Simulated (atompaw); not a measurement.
**Pseudopotential generation for Au (Z = 79): PAW (atompaw), PBEsol, scalar-relativistic.**

```
Element                 : gold (Au)
Generator               : atompaw 4.2.0.5
Type                    : PAW
Functional              : PBEsol
Relativity              : scalar-relativistic
Frozen core             : [Kr] 4d10 4f14
Valence charge          : 19
Reference configuration : 5s2 5p6 5d10 6s1 6p0
Partial waves           : 5s (bound): rc 1.35 bohr; 6s (bound): rc 1.45 bohr; 5p (bound): rc 1.70 bohr; 6p (bound, empty): rc 2.05 bohr; 5d (bound): rc 2.05 bohr; 5d channel at -0.2 Ry: rc 2.05 bohr
Local potential         : troulliermartins scheme with l = 3 at -0.5 Ry, radius 1.85 bohr
Core correction         : smooth core density matched at 1.20 bohr
Augmentation charge     : sinc compensation charge, radius 1.80 bohr; PAW radius 2.05 bohr; waves and projectors: custom polynom vanderbiltortho
```

Results:

- Cutoffs needed: 40 Ry and 70 Ry (the cutoffs (Ry, on a coarse ladder) from which the occupation-weighted sum of valence levels, in a spherical-Bessel basis at the reference potential, stays within 10 and 1 mRy of its value at 400 Ry)
- Ghost test: no extra level below or beside the all-electron valence levels (s, p, d, f tested) (spherical-Bessel basis up to 400 Ry, 20 bohr box)
- Lowest eigenvalue of the overlap operator: 0.44 (s channel)
- Overlap eigenvalues printed by atompaw (projector basis): 0.355, 0.447, 0.839, 75.9, 3.85e+03, 8.94e+03
- Share of each valence orbital outside the PAW sphere: 5s 0 %, 6s 77 %, 5p 2 %, 6p 96 %, 5d 22 %

Generation and tests took about 9.8 s on one core of a shared server CPU.
